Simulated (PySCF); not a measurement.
CH$_{8}$OSi$_{2}$ (SMILES CO[SiH2][SiH3]), singlet, at a GFN2-xTB geometry; PBE/6-31G, SS(V)PE(2-propanol) run with PySCF.

PySCF was given this input:
```python
from pyscf import gto, scf, dft, solvent

mol = gto.M(
    atom='''
Si    0.02441370   -0.96242705    0.03263363
Si    1.67909227    0.63173729    0.25167308
O    -1.34709551   -0.32660511   -0.57368985
C    -2.07583016    0.76381776   -0.11242008
H     0.21365250   -1.98747296   -0.98746461
H    -0.26714792   -1.60964049    1.32567853
H     1.45587077    1.55903930    1.37280719
H     2.99366096    0.02710701    0.48049329
H     1.82241482    1.50187871   -0.92343508
H    -2.52751589    0.54617683    0.85947118
H    -2.86797229    0.97349731   -0.83280458
H    -1.44030130    1.64900519   -0.01100078
''',
    basis='6-31g',
    verbose=4,
)

mf = dft.RKS(mol)
mf.xc = 'pbe'
mf = mf.PCM()
mf.with_solvent.method = 'SS(V)PE'
mf.with_solvent.eps = 19.264
mf.kernel()
```

It wrote (shortened):

```
PySCF version 2.14.0

[INPUT] verbose = 4
[INPUT] num. atoms = 12
[INPUT] num. electrons = 50
[INPUT] charge = 0
[INPUT] spin (= nelec alpha-beta = 2S) = 0
[INPUT] symmetry False subgroup None
[INPUT] Mole.unit = angstrom
[INPUT] Symbol           X                Y                Z      unit          X                Y                Z       unit  Magmom
[...]
nuclear repulsion = 225.266255861691
number of shells = 40
number of NR pGTOs = 168
number of NR cGTOs = 60
basis = 6-31g
ecp = {}

******** <class 'pyscf.solvent._attach_solvent.PCMRKS'> ********
method = PCMRKS
initial guess = minao
damping factor = 0
level_shift factor = 0
DIIS = <class 'pyscf.scf.diis.CDIIS'>
diis_start_cycle = 1
diis_space = 8
diis_damp = 0
SCF conv_tol = 1e-09
SCF conv_tol_grad = None
SCF max_cycles = 50
direct_scf = True
direct_scf_tol = 1e-13
XC library pyscf.dft.libxc version 7.1.2
    S. Lehtola, C. Steigemann, M. J. T. Oliveira, and M. A. L. Marques,  SoftwareX 7, 1–5 (2018)
XC functionals = pbe
    J. P. Perdew, K. Burke, and M. Ernzerhof,  Phys. Rev. Lett. 77, 3865 (1996)
    J. P. Perdew, K. Burke, and M. Ernzerhof,  Phys. Rev. Lett. 78, 1396 (1997)
    J. P. Perdew, K. Burke, and M. Ernzerhof,  Phys. Rev. Lett. 77, 3865 (1996)
    J. P. Perdew, K. Burke, and M. Ernzerhof,  Phys. Rev. Lett. 78, 1396 (1997)
radial grids:
    Treutler-Ahlrichs [JCP 102, 346 (1995); DOI:10.1063/1.469408] (M4) radial grids

becke partition: Becke, JCP 88, 2547 (1988); DOI:10.1063/1.454033
pruning grids: <function nwchem_prune>
grids dens level: 3
symmetrized grids: False
atomic radii adjust function: <function treutler_atomic_radii_adjust>
small_rho_cutoff = 0
******** <class 'pyscf.solvent.pcm.PCM'> (In testing) ********

WARN: PCM is an experimental feature. It is still in testing.
Features and APIs may be changed in the future.

lebedev_order = 29 (302 grids per sphere)
eps = 19.264
frozen = False
Set gradient conv threshold to 3.16228e-05
Initial guess from minao.
tot grids = 145024
PCM E_diel = -0.000386366674996301
Solvent Energy = -0.000386366674996301
init E= -696.693571132998
[...]
PCM E_diel = -0.0104686305182432
Solvent Energy = -0.0104686305182432
cycle= 1 E= -696.42667014353  delta_E= 0.267  |g|= 0.733  |ddm|= 2.98
[...]
PCM E_diel = -0.0200436990096277
Solvent Energy = -0.0200436990096277
cycle= 2 E= -695.755756628077  delta_E= 0.671  |g|= 1.89  |ddm|= 4.25
[...]
PCM E_diel = -0.00538665918206825
Solvent Energy = -0.00538665918206825
cycle= 3 E= -696.534404646765  delta_E= -0.779  |g|= 0.0822  |ddm|= 3.78
[...]
PCM E_diel = -0.00451487493557353
Solvent Energy = -0.00451487493557353
cycle= 4 E= -696.535608022762  delta_E= -0.0012  |g|= 0.0603  |ddm|= 0.211
[...]
PCM E_diel = -0.00452278266240157
Solvent Energy = -0.00452278266240157
cycle= 5 E= -696.536571360184  delta_E= -0.000963  |g|= 0.012  |ddm|= 0.068
[...]
PCM E_diel = -0.00459717935278472
Solvent Energy = -0.00459717935278472
cycle= 6 E= -696.536613140123  delta_E= -4.18e-05  |g|= 0.00265  |ddm|= 0.0189
[...]
PCM E_diel = -0.0045962527152649
Solvent Energy = -0.0045962527152649
cycle= 7 E= -696.536615559578  delta_E= -2.42e-06  |g|= 0.000485  |ddm|= 0.00451
[...]
PCM E_diel = -0.00460066757117317
Solvent Energy = -0.00460066757117317
cycle= 8 E= -696.536615625206  delta_E= -6.56e-08  |g|= 6.73e-05  |ddm|= 0.000889
[...]
PCM E_diel = -0.00460079448849895
Solvent Energy = -0.00460079448849895
cycle= 9 E= -696.536615626768  delta_E= -1.56e-09  |g|= 1.34e-05  |ddm|= 0.000129
[...]
PCM E_diel = -0.00460086203094861
Solvent Energy = -0.00460086203094861
cycle= 10 E= -696.536615626821  delta_E= -5.3e-11  |g|= 4.45e-06  |ddm|= 2.86e-05
[...]
PCM E_diel = -0.00460082726506258
Solvent Energy = -0.00460082726506258
Extra cycle  E= -696.53661562682  delta_E= 1.25e-12  |g|= 4.71e-06  |ddm|= 1.54e-05
converged SCF energy = -696.53661562682
```
